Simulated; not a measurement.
CH9BSiSn can be A, `[BH2][SnH]([CH3])[SiH3]`, or B, `[CH3][SnH2][BH][SiH3]`.

Calculated with an electronic-structure code (gas phase, PBE0-D4/def2-TZVP geometries, no zero-point term in ΔE). CCSD(T)/CBS adds triple-zeta CCSD(T) − MP2 to the extrapolated MP2 energy (def2 sets, frozen cores). Functionals use def2-TZVPP. B3LYP here is the variant with VWN-RPA as its local correlation; programs differ in this. Elements past krypton have def2 core potentials. For Sn outer-core shells are correlated without core-valence functions, which leaves a few kJ/mol of doubt a bond. One conformer a species, not always the lowest.

(1) Which is lower in electronic energy at CCSD(T)/CBS, and by how much? (Best estimate.)

(2) Give E(B) − E(A) in kcal/mol with PBE-D4, HF/def2-TZVPP, ωB97M-V, B3LYP-D4, B3LYP, CCSD(T)/def2-TZVPP, MP2/def2-TZVPP. (Best estimate.)

Largest T1 diagnostic: 0.013.

Answers

(1) The program gave: A, by 9.6 kcal/mol.

(2) The program gave: PBE-D4 8.8, HF/def2-TZVPP 9.3, ωB97M-V 9.2, B3LYP-D4 9.3, B3LYP 9.5, CCSD(T)/def2-TZVPP 8.8, MP2/def2-TZVPP 10.6. None reverses the order clearly.

Wall-clock times of runs on species here (13 atoms): PBE-D4/def2-TZVPP single point (2 runs), 2.5 to 3.2 s each; CCSD(T)/def2-TZVPP single point (2 runs), 2.7 to 5.3 min each. They ran on 4 threads of Arm Neoverse V1 or Intel Xeon Platinum 8559C. The hosts were shared, and the program was a development build.
